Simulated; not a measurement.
Consider the ligand exchange at the Al–S bond: `[CH3][AlH][S]CF` + `C#CO` → `C#C[O][AlH][CH3]` + `FCS`.

Calculated with an electronic-structure code (gas phase, PBE0-D4/def2-TZVP geometries, no zero-point term in ΔE). CBS: MP2 limit from def2 TZ/QZ plus the TZ coupled-cluster correction, frozen cores. This one scheme is used for every species. DFT in def2-TZVPP. One conformer a species, not always the lowest.

`[CH3][AlH][S]CF`:

Z-matrix (Å, degrees):
```
C
Al 1 1.942
H 1 1.094 2 111.0
H 1 1.095 2 110.5 3 -118.1
H 1 1.092 2 112.5 3 121.3
S 2 2.191 1 119.1 3 -124.0
H 2 1.585 1 125.6 3 54.1
C 6 1.809 2 99.9 1 -173.4
F 8 1.375 6 111.5 2 84.4
H 8 1.091 6 107.5 2 -157.1
H 8 1.091 6 111.1 2 -36.1
```

`C#CO`:

Cartesian coordinates in Å:
```
C 0.955 -0.536 0.200
C -0.031 0.036 -0.168
O -1.076 0.652 -0.640
H 1.827 -1.043 0.532
H -1.674 0.891 0.077
```

`C#C[O][AlH][CH3]`:

Cartesian coordinates in Å:
```
C -1.765 -1.744 -1.202
C -1.401 -1.248 -0.170
O -1.027 -0.730 0.940
Al 0.218 0.418 1.298
C 1.287 1.091 -0.165
H -2.096 -2.189 -2.107
H 0.289 0.747 2.836
H 0.651 1.544 -0.931
H 1.827 0.274 -0.655
H 2.019 1.836 0.156
```

`FCS`:

Z-matrix (Å, degrees):
```
C
S 1 1.789
F 1 1.375 2 113.1
H 1 1.090 2 110.8 3 121.5
H 1 1.092 2 106.3 3 -118.9
H 2 1.342 1 96.6 3 -76.4
```

CCSD(T)/CBS gives -0.48 eV.

Question: Another level gave -0.49 eV. Which?
A. B2PLYP/def2-TZVPP
B. HF/def2-TZVPP
C. PBE0/def2-TZVPP
D. r2SCAN/def2-TZVPP

Answer: D. r2SCAN -0.49, PBE0 -0.43, B2PLYP -0.55, HF/def2-TZVPP -0.60 eV.

Largest T1 diagnostic among the species: 0.013.

In def2-TZVPP, CCSD(T) changes the Hartree–Fock value by +0.10 eV (the triples alone add +0.02 eV) and MP2 changes it by +0.10 eV.

CCSD(T)/CBS has its own doubt, a few kJ/mol and more with outer-core shells, so smaller differences from it don't rank the levels.

Wall-clock times of runs on species here (5 to 11 atoms): PBE0-D4/def2-TZVPP single point (4 runs), 0.45 to 4.3 s each; PBE0-D4/def2-TZVP relaxation (4 runs), 3.5 to 43 s each; PBE0-D4/def2-TZVP vibrational analysis (3 runs), 10 s to 3.7 min each; CCSD(T)/def2-TZVPP single point (4 runs), 2.7 s to 9.4 min each. They ran on 2 to 4 threads of Arm Neoverse V1 or Arm Neoverse V2. The hosts were shared, so the times are rough. The program was a development build.
